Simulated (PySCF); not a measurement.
## Ho(CH3)3 relaxed at several levels

Computed with PySCF 2.14.0, def2-SVP on the ligands, density fitting, scalar-relativistic core potentials, no spin-orbit coupling, vacuum. Each row is relaxed at its own level from the same template. Distances are means of the shortest metal–ligand contacts, charges and spins Mulliken's; removal energies are rigid, with the ligand's formal charge and no counterpoise, so too large; for an anion taken off a cation in vacuum most of it is the attraction of opposite charges, and multiply charged cations can part far more cheaply with an electron moved from ligand to metal. lcecp potentials hold a fixed number of 4f electrons in the core, out of states, spins and gaps.

```tsv
level	basis on the metal	point group	M–CH3 (Å)	charge on M (e)	dipole (D)	removal of one CH3 (eV)	strongest infrared band, degenerate modes summed (cm⁻¹)	unstable modes (below −25 cm⁻¹)
B3LYP	lcecp-1-SVP with ECP56	C3	2.369	0.99	4.24	9.48	402	0
```

Task: What does the calculation give for PBE0, lcecp-1-SVP with ECP56?

Result: point group: C3, M–CH3 (Å): 2.353, charge on M (e): 1.08, dipole (D): 4.14, removal of one CH3 (eV): 9.55, unstable modes (below −25 cm⁻¹): not given.
```xyz
13

Ho    0.0000    0.0000   -0.8005
C     2.2105   -0.0030    0.0073
H     2.9839    0.2978   -0.7272
H     2.3066    0.7054    0.8535
H     2.5159   -0.9947    0.3936
C    -1.1026    1.9158    0.0073
H    -1.7499    2.4352   -0.7272
H    -1.7642    1.6448    0.8535
H    -0.3965    2.6761    0.3936
C    -1.1079   -1.9128    0.0073
H    -1.2340   -2.7331   -0.7272
H    -0.5424   -2.3502    0.8535
H    -2.1193   -1.6815    0.3936
```

Moved off a saddle point of the template and relaxed again: B3LYP, PBE0. One start shape was tried for each, so a minimum needn't be the lowest isomer.

Run times: 7 timed runs behind this (inputs of 13 atoms) took 1.6 s to 3.9 min of wall time each (median 44 s), on 2 threads of Arm Neoverse V1. The hosts were shared with other jobs, which can slow a run.
